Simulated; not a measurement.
Reactions of `CCCCCCCS`.

Gas-phase electronic energies from the program, PBE0-D4/def2-TZVP geometries. CCSD(T)/CBS adds triple-zeta CCSD(T) − MP2 to the extrapolated MP2 energy (def2 sets, frozen cores). This one scheme is used for every species. Functionals use def2-TZVPP. Each species was taken in one conformer, which may not be the lowest.

| reaction | PBE0-D4 (kJ/mol) | CCSD(T)/CBS(def2) (kJ/mol) |
| --- | --- | --- |
| `CCCCCCCS` + CH₃OH → `CCCCCCCCO` + H₂S | -11 | -13 |
| `CCCCCCCS` + `CC(C)N` → `CCCCNC(C)C` + `CCCS` | 25 | 30 |
| `CCCCCCCS` + `O[SiH2]S` → `SCO[SiH2]S` + `CCCCCC` | 44 | 49 |
| `CCCCCCCS` + H₂O → `CCCCCCCO` + H₂S | 36 | 40 |
| `CCCCCCCS` + `C=CS` → `C=CSCC` + `CCCCCS` | -12 | -9 |
| `CCCCCCCS` + H₂ → `CCCCS` + `CCC` | -66 | -63 |
| `CCCCCCCS` + H–F → `FCCCS` + `CCCC` | 29 | 39 |
| `CCCCCCCS` + `Sc1ccccc1` → `CCSc1ccccc1` + `CCCCCS` | -7 | -4 |
| `CCCCCCCS` + H₂S → `CCCCCS` + `CCS` | 3 | 7 |
| `CCCCCCCS` + H₂O → `CCCCO` + `CCCS` | 39 | 46 |

Largest T1 diagnostic: 0.012, for `SCO[SiH2]S`.

Wall times of runs on species here: PBE0-D4/def2-TZVP vibrational analysis (15 runs), 0.15 s to 4.7 min each. They ran on 2 to 4 threads of various AMD EPYC, Arm Neoverse and Intel Xeon processors (where recorded), plus one NVIDIA H100 GPU for one of the runs. Some shared hosts and GPUs; development build.
